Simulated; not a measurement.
Program: an electronic-structure code.

input.yaml

```yaml
crystal:
  lattice:
    - [5.96, 0.0, 0.0]
    - [-4.47, 7.742267, 0.0]
    - [0.0, 0.0, 5.62028]
  atoms:
    - { symbol: Cd, position: [0.07357056, -0.00549161, 0.00581838] }
    - { symbol: Cd, position: [0.12275494, 0.18389238, 0.4135079] }
    - { symbol: Cd, position: [-0.0509025, 0.32416349, 0.00440588] }
    - { symbol: Cd, position: [0.10324041, 0.51951489, 0.47310413] }
    - { symbol: Cd, position: [-0.03124797, 0.63519405, 0.07009782] }
    - { symbol: Cd, position: [0.14085544, 0.85416954, 0.54827353] }
    - { symbol: Cd, position: [0.52368152, -0.0095182, 0.01746343] }
    - { symbol: Cd, position: [0.62040743, 0.22331706, 0.42503442] }
    - { symbol: Cd, position: [0.47053076, 0.32790096, -0.08642474] }
    - { symbol: Cd, position: [0.62307413, 0.58200835, 0.47856601] }
    - { symbol: Cd, position: [0.48795016, 0.65716895, 0.01168858] }
    - { symbol: Cd, position: [0.6598011, 0.88975472, 0.51559564] }
    - { symbol: H, position: [-0.05237521, 0.29583651, 0.69670629] }
basis:
  ecutwfc: 420.0
kpoints:
  mp_grid: { grid: [3, 2, 3] }
hamiltonian:
  xc: lda
scf:
  occupations: { method: fermi_dirac, width: 0.1 }
  lower_state_search: "off"
  max_iter: 77
md:
  timestep: 0.5
  n_steps: 25
  ensemble: nve
  temperature: 1680.0
  initial_velocities: maxwell_boltzmann
  seed: 933567
  temperature_schedule: [{ n_steps: 10, end_temperature: 100.0 }]
```

Launched with:

```bash
$ dft run input.yaml --threads 4 --pin off --max-ram 10240MiB --backend cpu --events-out ev --progress --plain --runs-dir out
```

What happens when this is run?

The program refused the input.

```
Error: invalid value for `md.temperature_schedule`: only applies to ensemble: nvt_langevin, nvt_nose_hoover or npt_langevin, whose set-point it moves — drop it or switch ensemble
```

Cost: the LDA dynamics run behind this (13 atoms in its input) lasted 0.08 s of wall time on 4 threads of Intel Xeon 6975P-C (Granite Rapids), with a peak memory of 0.1 GiB. The host was shared with other jobs. The program was a development build.
